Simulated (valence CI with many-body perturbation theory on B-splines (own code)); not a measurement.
Results of a calculation; reference values are marked as such.
**Ds⁴⁶⁺: what each term of the Hamiltonian does**

Level of theory: relativistic CI+MBPT: four valence electrons over a frozen Dirac-Fock core [Kr] 4d10 4f14, a basis of 11 s, 11 p, 9 d, 7 f, 5 g, 2 h, 1 i functions for each j, with the one-electron correlation potential Σ1, the two-electron term Σ2, the three-electron term Σ3, Breit, model QED; selected CI, second order for the rest (own B-spline code, finite nucleus).

No measured spectrum was set against this ion. As an estimate, large intervals hold to a few tenths of a per cent, small ones and those within an open d or f shell to about a per cent. The list stops below the first excitations out of the core. The start configuration was taken from a lighter ion of the sequence.

Each rung adds one term. CI alone is the Dirac-Coulomb CI over the frozen core; QED comes last and gives the full result, which names the levels. Energies are above (5s^2 5p1/2^2) J=0 on the same rung, in cm⁻¹.

Levels are named by their leading jj configuration (3d3/2^4 stands for four electrons in 3d with j = 3/2), which in mixed levels can hold well under half, so a name can repeat and another be missing.

```csv
Level,CI alone
(5s^2 5p1/2 5p3/2) J=1,1902230
(5s^2 5p1/2 5p3/2) J=2,1930580
(5s 5p1/2^2 5p3/2) J=2,2770290
(5s 5p1/2^2 5p3/2) J=1,2871220
```

Task: What do these energies become with core correlation, Breit and QED?

Result: (5s^2 5p1/2 5p3/2) J=1 1896860 (-5369); (5s^2 5p1/2 5p3/2) J=2 1924200 (-6377); (5s 5p1/2^2 5p3/2) J=2 2764410 (-5879); (5s 5p1/2^2 5p3/2) J=1 2856910 (-14314).

Task: How does the ionisation energy move along the ladder, and which term matters most?

Result: CI alone 2128.9, + Σ1 2132.5, + Σ2 2134.0, + Σ3 2133.9, + Breit 2129.6, + QED 2129.2 eV. The largest step is Breit, -4.3 eV.

Run time: the run behind this needed 2.2 min of wall time on one thread of Intel Xeon Platinum 8259CL (Skylake/Cascade Lake). The host was shared with other jobs, which can slow a run.
